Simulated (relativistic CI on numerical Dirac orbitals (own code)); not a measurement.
# Rg9+: q coefficients and field-shift factors

Method of calculation: Dirac-Coulomb-Breit CI, separate exchange-only KLI orbitals for each configuration, derivatives by finite differences, unscaled Slater integrals, QED left out (own radial code, finite nucleus).

Configurations in the expansion (outside the closed core [Xe] 4f14 5d10 5f14 6s2): 6p6.6d2, 6p6.6d.7s, 6p6.7s2, 6p6.6d.6f, 6p6.6d.7p, 6p6.7s.7p, 6p5.6d3, 6p6.6f2. Levels of other configurations are missing.

With x = (α/α₀)² − 1 an excitation energy changes as ω = ω₀ + qx; K = 2q/ω₀ is the relative enhancement. Terms are leading LS components, so labels can repeat. The field-shift factor is F = δν/δ⟨r²⟩ for the transition from the lowest level.

Lowest level 6p6.6d2 3F_2.

```csv
Level,ω₀ (cm⁻¹),q (cm⁻¹),F (GHz/fm²)
6p6.6d2 3P_0,21353,2365,5.57
6p6.6d2 3F_3,31343,27960,36.2
6p6.6d2 3P_2,41426,25050,55.4
6p6.6d2 1G_4,44774,30220,41.9
6p6.6d2 3P_1,45299,27830,38.7
6p6.6d2 3F_4,72445,53190,77.3
6p6.6d2 3P_2,77239,49830,118
6p6.6d2 1S_0,102402,46890,123
6p6.6d.7s 3D_1,137347,-248800,1940
6p6.6d.7s 3D_2,142204,-241600,1900
6p6.6d.7s 3D_3,172169,-221600,1990
6p6.6d.7s 1D_2,184011,-205400,1860
6p6.6d.7p 3F°_2,242599,-211000,523
```

At this charge energies of transitions that change n are usually good to better than 1 %, and those within a shell (Δn = 0) to a few per cent. Terms inside the open d or f shell come out 10 to 20 % too wide with unscaled integrals. Levels and lines within the n = 5 or 6 shells can be off by up to 10 % or somewhat more, and those that change n by about 2 %, since core polarisation is missing.

Q: Which transition from the lowest level has the largest |K|?

A: 6p6.6d.7s 3D_1 at 137347 cm⁻¹, K = -3.62.
